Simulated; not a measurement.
Program: an electronic-structure code. Geometries: PBE0-D4/def2-TZVP. ΔE: electronic, gas phase. CCSD(T)/CBS adds triple-zeta CCSD(T) − MP2 to the extrapolated MP2 energy (def2 sets, frozen cores). This one scheme is used for every species. Functionals use def2-TZVPP. For Ge outer-core shells are correlated without core-valence functions, which leaves a few kJ/mol of doubt a bond. Scalar relativity is left out up to krypton. One conformer a species, not always the lowest.

Reaction (ligand exchange at a Ge–C bond): `C[CH](C)[Ge][OH]` + H₂S → `[OH][Ge][SH]` + propane

`C[CH](C)[Ge][OH]`:

Cartesian coordinates in Å:
```
C 0.599 -0.513 0.905
C -0.122 0.569 0.124
C 0.608 0.925 -1.169
Ge -2.055 0.195 -0.359
O -2.231 -1.471 0.268
H 0.106 -0.742 1.855
H 0.671 -1.443 0.329
H 1.628 -0.221 1.145
H -0.180 1.478 0.741
H 0.096 1.712 -1.731
H 0.697 0.057 -1.830
H 1.626 1.279 -0.970
H -1.442 -1.825 0.692
```

H₂S:

Cartesian coordinates in Å:
```
S -0.220 0.106 -0.569
H 1.014 -0.014 -0.058
H -0.793 -0.092 0.627
```

`[OH][Ge][SH]`:

```xyz
5

O    -0.845    0.670   -1.347
Ge   -0.189   -0.856   -0.702
S     0.652   -0.040    1.230
H    -0.730    1.462   -0.813
H     1.113   -1.235    1.632
```

`CCC`:

Cartesian coordinates in Å:
```
C 0.467 1.194 0.087
C 0.357 -0.286 0.410
C -0.731 -0.982 -0.390
H -0.472 1.714 0.298
H 0.695 1.349 -0.972
H 1.254 1.678 0.671
H 1.319 -0.774 0.221
H 0.160 -0.413 1.480
H -0.796 -2.045 -0.145
H -0.542 -0.900 -1.465
H -1.710 -0.535 -0.195
```

| level | ΔE (kJ/mol) | difference from CCSD(T)/CBS |
| --- | --- | --- |
| BLYP-D4 | -136.2 | -9.7 |
| B97M-V | -140.5 | -14.0 |
| BHLYP-D4 | -138.7 | -12.2 |
| RPA@PBE/def2-TZVPP | -120.9 | 5.6 |
| HF/def2-SVP | -143.3 | -16.8 |
| HF/def2-TZVPP | -148.9 | -22.4 |
| CCSD/def2-TZVPP | -126.1 | 0.4 |
| CCSD(T)/def2-TZVPP | -124.8 | 1.7 |
| MP2/def2-QZVPP | -128.0 | -1.5 |
| MP2/CBS(def2) | -128.7 | -2.2 |
| CCSD(T)/CBS | -126.5 | 0 |

Largest T1 diagnostic among the species: 0.015.

In def2-TZVPP, CCSD(T) changes the Hartree–Fock value by +24.1 kJ/mol (the triples alone add +1.3 kJ/mol) and MP2 changes it by +21.9 kJ/mol. The D4 term adds +8.6 kJ/mol with B3LYP and +4.9 kJ/mol with PBE0; it sums over pairs of atoms, weighted by their polarisabilities, and B3LYP, whose exchange is more repulsive, gets the larger term. Leaving LDA and LC-ωPBE aside and taking each functional with its dispersion term where it has one, the values, not all of them listed here, spread over 9.3 kJ/mol, from B97M-V to ωB97X-V. LDA lies +11.6 kJ/mol from PBE without D4.

CCSD(T)/CBS has its own doubt, a few kJ/mol and more with outer-core shells, so smaller differences from it don't rank the levels.

B3LYP here is the variant with VWN-RPA as its local correlation; programs differ in this.

Wall-clock times of runs on species here (3 to 13 atoms): BLYP-D4/def2-TZVPP single point (4 runs), 0.2 to 3.3 s each on 2 to 4 threads; PBE0-D4/def2-TZVPP single point (4 runs), 0.25 to 4.8 s each on 2 to 4 threads; LC-wPBE/def2-TZVPP single point, 4.3 s on 4 threads; CCSD(T)/def2-QZVPP single point, 8 s on 2 threads; MP2/def2-QZVPP single point (3 runs), 10 to 56 s each on 2 to 4 threads; PBE0-D4/def2-TZVP vibrational analysis (4 runs), 2.9 s to 4.4 min each on 2 to 4 threads. The processor was Arm Neoverse V1 (where recorded). Some hosts were shared, and the program was a development build.
